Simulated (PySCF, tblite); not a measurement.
Isomers of C6H8O2S. Computed values, GFN2-xTB/tblite, gas phase, harmonic and unscaled. This tight-binding method is rough: wavenumbers can miss measured ones by several per cent, in bad cases by 10 to 20. One conformer each.

Electronic energies: PBE0/pcSseg-1 single points on the GFN2-xTB geometries (PySCF, gas phase).

| SMILES | electronic energy, lowest = 0 (kJ/mol) |
| --- | --- |
| C[C@@]1(OC=O)CCC1=S | 71.3 |
| O=CO/C=C1/CCCS1 | 0.0 |
| C[C@@]1(C(=O)O)CCC1=S | 12.2 |
| CCC1=CS(=O)(=O)C=C1 | 279.9 |
| CS(=O)(=O)C1=CCC=C1 | 245.9 |
| C#CC/C=C\S(C)(=O)=O | 427.7 |

**Question.** How do GFN2-xTB zero-point energies change the relative energies?

**Answer.** 
```csv
SMILES,ZPE (kJ/mol),of it from modes above 1550 cm⁻¹,electronic (kJ/mol),"with ZPE, lowest = 0 (kJ/mol)",lowest mode (cm⁻¹),rings
O=CO/C=C1/CCCS1,338.8,163.3,0.0,0.0,43,1
C[C@@]1(C(=O)O)CCC1=S,338.2,157.9,12.2,11.6,38,1
C[C@@]1(OC=O)CCC1=S,336.7,154.3,71.3,69.1,57,1
CS(=O)(=O)C1=CCC=C1,331.6,166.5,245.9,238.7,33,1
CCC1=CS(=O)(=O)C=C1,336.2,166.6,279.9,277.2,54,1
C#CC/C=C\S(C)(=O)=O,325.3,171.7,427.7,414.1,54,0
```

The zero-point energies span 13.5 kJ/mol, from `C#CC/C=C\S(C)(=O)=O` to `O=CO/C=C1/CCCS1`. The order is unchanged.

**Question.** And how do the electronic energies of GFN2-xTB itself compare?

**Answer.** `O=CO/C=C1/CCCS1` 0.0; `C[C@@]1(C(=O)O)CCC1=S` 16.7; `C[C@@]1(OC=O)CCC1=S` 55.0; `CS(=O)(=O)C1=CCC=C1` 147.3; `CCC1=CS(=O)(=O)C=C1` 157.8; `C#CC/C=C\S(C)(=O)=O` 308.5 kJ/mol, lowest = 0. Against the energies above, taken from the same isomer `O=CO/C=C1/CCCS1`, the largest difference is 122.1 kJ/mol.

**Question.** What do entropy and thermal enthalpy add at 298.15 K and 1 bar (rigid rotor, harmonic oscillator, one conformer each)?

**Answer.** 
```tsv
SMILES	point group	symmetry number	S (J/(mol K))	H − H(0) (kJ/mol)	ZPE + H − H(0) − TS (kJ/mol)
O=CO/C=C1/CCCS1	C1	1	400.1	26.31	245.8
C[C@@]1(C(=O)O)CCC1=S	C1	1	409.9	27.58	243.6
C[C@@]1(OC=O)CCC1=S	C1	1	404.1	27.38	243.6
CS(=O)(=O)C1=CCC=C1	C1	1	405.3	27.53	238.3
CCC1=CS(=O)(=O)C=C1	C1	1	396.8	26.87	244.8
C#CC/C=C\S(C)(=O)=O	C1	1	423.4	30.55	229.6
```

Wall times with 17 atoms in the input, where recorded: PBE0/pcSseg-1 NMR shielding in PySCF (6 runs), 26 s to 2.3 min each. They ran on one thread of Arm Neoverse V1 or Intel Xeon at 2.5 GHz (where recorded). Each time covers all that its run computed. Some hosts were shared, so the times are rough.
